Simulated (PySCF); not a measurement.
Species: (Et2Ga-mu-PH2)2, C₈H₂₄Ga₂P₂.
Bonds: Ga1–C2, Ga1–C4, Ga1–P6, Ga1–P12, C2–C3, C4–C5, P6–Ga7, Ga7–C8, Ga7–C10, Ga7–P12, C8–C9, C10–C11. Hydrogens: H13, H14 on C2; H15, H16, H17 on C3; H18, H19 on C4; H20, H21, H22 on C5; H23, H24 on P6; H25, H26 on C8; H27, H28, H29 on C9; H30, H31 on C10; H32, H33, H34 on C11; H35, H36 on P12.

NICS is the negative of the GIAO shielding at a point without a nucleus: at the ring centre (0) and 1 Å above and below it (1); zz is the component along the ring normal. Level: GIAO PBE0/pcSseg-1 (pcSseg-2 on Ga) (PySCF, non-relativistic, gas phase) on the PBE0-D3(BJ)/def2-SVP geometry, one conformer. Spin–orbit coupling is left out although an atom past zinc is present.

Ring bond lengths (Å), with Mayer bond orders in brackets: Ga1–P6 2.460 (0.69), P6–Ga7 2.457 (0.68), Ga7–P12 2.454 (0.68), P12–Ga1 2.466 (0.68).

Q: Give the NICS values of each ring in ppm.

A: 
| ring | type | NICS(0) | NICS(1), two faces | NICS(1)zz, two faces | rms pucker (Å) | centre to ring atoms, mean (Å) |
| --- | --- | --- | --- | --- | --- | --- |
| Ga1–P6–Ga7–P12 | 4-membered ring with 2 Ga and 2 P | -1.2 | -1.6 / -1.1 | 6.4 / 5.1 | 0.05 | 1.74 |

Q: What can be read from them?

A: 
- Ga1–P6–Ga7–P12: mean NICS(1)zz 5.8 ppm, deshielded. Ga1, P6, Ga7, P12 have four or more neighbours, so the value isn't read as a sign of a π ring current.

Q: What is the mean of the two in-plane components of NICS at the second NICS(1) probe listed for ring Ga1–P6–Ga7–P12, 1 Å off the ring?

A: The isotropic value is a third of the trace: (3 × -1.1 − (5.1))/2 = -4.2 ppm.

Q: List the ring angles and the Hirshfeld charges of the ring atoms.

A: 
- Ga1–P6–Ga7–P12: Ga1 83.6° (+0.314 e), P6 96.1° (+0.017 e), Ga7 83.9° (+0.311 e), P12 96.0° (+0.018 e); sum 359.6° against 360° for a flat convex ring.

Q: What are the shieldings of the ring atoms and their hydrogens in the same run (means over atoms taken as equivalent)?

A: 
```csv
atoms,environment,σ isotropic (ppm),"principal values of the symmetric part, first atom (ppm)"
Ga1 (×2),gallium bonded to 2 C and 2 P,1418.8,"1303.3, 1340.8, 1585.8"
P6 (×2),phosphorus bonded to 2 Ga and 2 H,536.7,"475.3, 538.0, 591.2"
H23 (×4),hydrogen on phosphorus,28.69,"24.2, 25.3, 36.3"
```

On an Intel Xeon 6975P-C with 2 threads, shared host with 192 logical CPUs at a one-minute load of 87, this took 2.7 min wall, 6.0 min CPU (with the writing of density and orbital grids) and 4.1 GiB of memory at its peak. This is the whole shielding run at PBE0/pcSseg-1 (pcSseg-2 on Ga), SCF included.
